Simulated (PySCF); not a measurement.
C$_{4}$H$_{6}$Cl$_{2}$N$_{2}$Pd, charge +1, doublet, geometry from GFN2-xTB (such geometries of metal compounds can be far from the true shape) (the multiplicity is a formal guess) (all electrons, no relativity).

Here is a job for PySCF.
```python
from pyscf import gto, scf, dft

mol = gto.M(
    atom='''
Pd   -0.00052854    0.00016172    0.00138158
Cl    2.06039222   -0.85930075   -0.04927629
Cl   -2.06120135    0.85978738    0.05520404
C     1.72787632    4.14333751    0.00874632
C     1.18436319    2.83949386    0.00735554
N     0.74100655    1.77763607    0.00648566
H     2.20988985    4.34344129   -0.94979058
H     2.46731547    4.23431437    0.80628079
H     0.93379721    4.87438437    0.17025974
C    -1.72439518   -4.14475846   -0.02225999
C    -1.18280474   -2.84014499   -0.01362012
N    -0.74170756   -1.77735069   -0.00614858
H    -2.62554491   -4.17476239    0.59270535
H    -0.99375528   -4.85067321    0.37647515
H    -1.97896453   -4.43198127   -1.04394452
''',
    basis='3-21g',
    charge=1,
    spin=1,
    verbose=4,
)

mf = dft.ROKS(mol)
mf.xc = 'r2scan'
mf.kernel()
mf.analyze()
```

Problem. What does this run give for the total energy, number of basis functions, nuclear repulsion energy, <S^2>?

Solution. 
The total energy is -6096.7557 Eh, the number of basis functions is 128 and the nuclear repulsion energy comes out as 1135.8715 Eh. The <S^2> comes out as 0.750.

These values belong to the state on which the SCF converged, which isn't shown to be the lowest.
